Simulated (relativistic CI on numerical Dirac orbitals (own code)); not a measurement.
**Slater and spin-orbit integrals, Bh XLVI**

These numbers are calculated, not measured: Dirac-Coulomb-Breit CI, separate exchange-only KLI orbitals for each configuration, model QED (radiative potential, 1s self-energy scaled to tabulated hydrogen-like ionisation energies), unscaled Slater integrals (own radial code, finite nucleus).

Slater integrals F^k, G^k are unscaled and averaged over j, outside the closed core [Kr] 4d10; ζ comes from projecting the Hamiltonian with its Breit term on Σ l·s of the shell.

- 4f14 5s 5p: G^1(5s,5p) = 260210, ζ(5p) = 1.0906e+06 cm⁻¹; <r>(5s) = 0.4574, <r^2>(5s) = 0.2337, <r>(5p) = 0.4972, <r^2>(5p) = 0.2777 (bohr units).
- 4f14 5s 5d: G^2(5s,5d) = 181380, ζ(5d) = 114670 cm⁻¹; <r>(5s) = 0.4574, <r^2>(5s) = 0.2337, <r>(5d) = 0.5311, <r^2>(5d) = 0.318 (bohr units).
- 4f14 5s 5f: G^3(5s,5f) = 143620, ζ(5f) = 22368 cm⁻¹; <r>(5s) = 0.4573, <r^2>(5s) = 0.2336, <r>(5f) = 0.5445, <r^2>(5f) = 0.3369 (bohr units).

Averages of the first 10 configurations, taken without configuration mixing, which lowers the lowest level and can move excited configurations by several eV; other configurations of the list can lie among them:

```csv
Configuration,Parity,States,Average energy above the lowest level (eV)
4f14 5s2,even,1,1.1
4f14 5s 5p,odd,12,232.3
4f14 5s 5d,even,20,478.0
4f14 5s 5f,odd,28,686.3
4f14 5s 5g,even,36,869.3
4f14 5p 5d,odd,60,714.6
4f13 5s2 5p,even,84,574.6
4f14 5p2,even,15,472.7
4f13 5p3,even,280,1056.1
4f14 5d2,even,45,959.3
```

The calculation behind this needed 3.2 s of wall time on one thread of Intel Xeon Platinum 8259CL (Skylake/Cascade Lake). The host was shared with other jobs, which can slow a run.
